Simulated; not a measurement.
Al(NCMe)H3 (C2H6AlN). Charge 0, multiplicity 1. Geometry r2SCAN-D4/def2-SVP, basis def2-TZVP.

```xyz
10

Al   -0.5314   -0.3910   -2.3096
N    -0.0834   -0.0707   -0.3659
C     0.1722    0.1209    0.7465
C     0.4910    0.3621    2.1346
H     0.8611   -0.5638    2.5996
H    -0.4083    0.6998    2.6710
H     1.2675    1.1380    2.2097
H    -0.9776    1.0939   -2.7195
H    -1.6885   -1.4877   -2.1374
H     0.8973   -0.9014   -2.8291
```

```
run  HOMO (eV)  LUMO (eV)
  A      -7.32      -0.82
  B      -8.53       0.21
  C      -9.92       1.41
  D      -6.74      -1.33
  E      -5.84      -1.88
  F      -7.14      -0.95
```

LC-ωPBE has ω = 0.4 bohr⁻¹. HSE06 is defined as in plane-wave codes, on full-range PBE exchange.

Question: The runs used BLYP, CAM-B3LYP, HSE06, LC-ωPBE, PBE0, r2SCAN0. Estimate which is which.

Answer: A r2SCAN0 (25 % exact exchange); B CAM-B3LYP (range-separated); C LC-ωPBE (range-separated); D HSE06 (range-separated); E BLYP (0 % exact exchange); F PBE0 (25 % exact exchange). Exact exchange lowers occupied and raises empty levels; among semilocal functionals meta-GGAs tend to open the gap a little, and such runs are hard to tell apart. The gap grows from 3.97 eV (BLYP) to 11.33 eV (LC-ωPBE).

Run times: 6 timed runs behind this (inputs of 10 atoms) took 2.1 to 3.9 s of wall time each (median 2.3 s), on 4 threads of Arm Neoverse N1. Among them: LC-wPBE/def2-TZVP single point, 2.1 s. Launch command: `dft run in.yaml --threads 4 --pin off --events-out ev --progress --plain --max-ram 3916MiB`. The hosts were shared, so the times are rough. The program was a development build.
